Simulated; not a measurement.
Reactions of AlH5O2Si, SMILES `O[SiH2][O][AlH2]`.

Gas-phase electronic energies from the program, PBE0-D4/def2-TZVP geometries. CCSD(T)/CBS is the MP2 limit (def2-TZVPP, def2-QZVPP) plus CCSD(T) − MP2 in def2-TZVPP, frozen cores. This one scheme is used for every species. Functionals use def2-TZVPP. For Br outer-core shells are correlated without core-valence functions, which leaves a few kJ/mol of doubt a bond. Scalar relativity is left out up to krypton. One conformer a species, not always the lowest.

```csv
reaction,PBE0-D4 (kcal/mol),CCSD/CBS(def2) (kcal/mol),B2PLYP (kcal/mol),CCSD(T)/CBS(def2) (kcal/mol)
`O[SiH2][O][AlH2]` + H₂O → `O[SiH2]O` + `[OH][AlH2]`,4.9,6.0,4.6,5.7
`O[SiH2][O][AlH2]` + `NCN` → `NC[NH][AlH2]` + `O[SiH2]O`,14.0,15.7,15.4,15.0
`O[SiH2][O][AlH2]` + `C=C[SiH2]N` → `C=C[SiH2]N[SiH2]O` + `[OH][AlH2]`,12.6,14.2,15.0,13.3
`O[SiH2][O][AlH2]` + `NBO` → `OB[NH][AlH2]` + `O[SiH2]O`,17.5,18.8,19.1,18.1
`O[SiH2][O][AlH2]` + `C=C[SiH2]Br` → `O[SiH2][SiH2]Br` + `C=C[O][AlH2]`,43.2,50.9,49.3,50.1
`O[SiH2][O][AlH2]` + `[AlH3]` → `[AlH2][O][SiH2][AlH2]` + H₂O,24.9,29.0,30.4,28.4
`O[SiH2][O][AlH2]` + `CC(=N)O` → `CC(=N)O[SiH2]O` + `[OH][AlH2]`,4.5,5.2,5.3,4.5
`O[SiH2][O][AlH2]` + `C[SiH2]BN` → `C[SiH2]B[NH][AlH2]` + `O[SiH2]O`,21.0,22.3,23.0,21.6
`O[SiH2][O][AlH2]` + `O[SiH](O)O` → `O[SiH2]O[SiH](O)O` + `[OH][AlH2]`,0.3,0.6,1.0,0.3
`O[SiH2][O][AlH2]` + HBr → `[AlH2][O][SiH2]Br` + H₂O,-0.5,0.3,2.2,0.1
```

Largest T1 diagnostic: 0.013, for `C=C[O][AlH2]`.

Wall-clock times of runs on species here (2 to 15 atoms): PBE0-D4/def2-TZVPP single point (23 runs), 0.2 to 16 s each on 2 to 4 threads, plus one NVIDIA H100 GPU for 3 of the runs; PBE0-D4/def2-TZVP vibrational analysis (18 runs), 0.8 s to 5.3 min each on 2 to 4 threads. They ran on various AMD EPYC, Arm Neoverse and Intel Xeon processors (where recorded). Some hosts and some GPUs were shared with other jobs. The program was a development build.
